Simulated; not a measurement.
The cluster Si2N4, relaxed as a singlet with RKS r2SCAN-D4/def2-SVP, starting from the GFN1-xTB geometry. Force threshold 0.02 eV/Å.

The restricted singlet is unstable towards broken spin symmetry in Hartree–Fock (as tested in another run); at r2SCAN-D4/def2-SVP this wasn't settled. The structure comes from a short search, and lower isomers may exist.

Start:

```
atom   x (Å)   y (Å)   z (Å)
 Si1  -0.267  -1.774  -0.450
 Si2  -1.374   0.969   0.775
  N3  -1.235  -0.608   0.250
  N4   1.299  -0.543  -0.622
  N5   1.073   0.527  -0.215
  N6   0.503   1.428   0.261
```

**Question.** Estimate the energy that the relaxation releases and the steps that it takes.

**Answer.** 0.07 eV, in 6 steps; 18 s on 2 threads of Arm Neoverse V2 on a shared host. No frequencies were taken in this run, so the end may be a saddle point.

**Question.** Does the start keep its bonding and symmetry?

**Answer.** By distances, no bond broke or formed. The bond that changes most is Si2–N6, from 2.00 to 2.07 Å (atoms count from 1). Point group C2v at the start, C2v at the end, both within 0.05 Å.

**Question.** Predict the relaxed structure.

**Answer.** 
```
atom   x (Å)   y (Å)   z (Å)
 Si1  -0.305  -1.796  -0.442
 Si2  -1.412   0.951   0.786
  N3  -1.226  -0.603   0.245
  N4   1.337  -0.546  -0.636
  N5   1.078   0.531  -0.216
  N6   0.527   1.464   0.263
```
Bond lengths: 4 × N–Si 1.66 to 2.07 Å; 2 × N–N 1.18 Å.
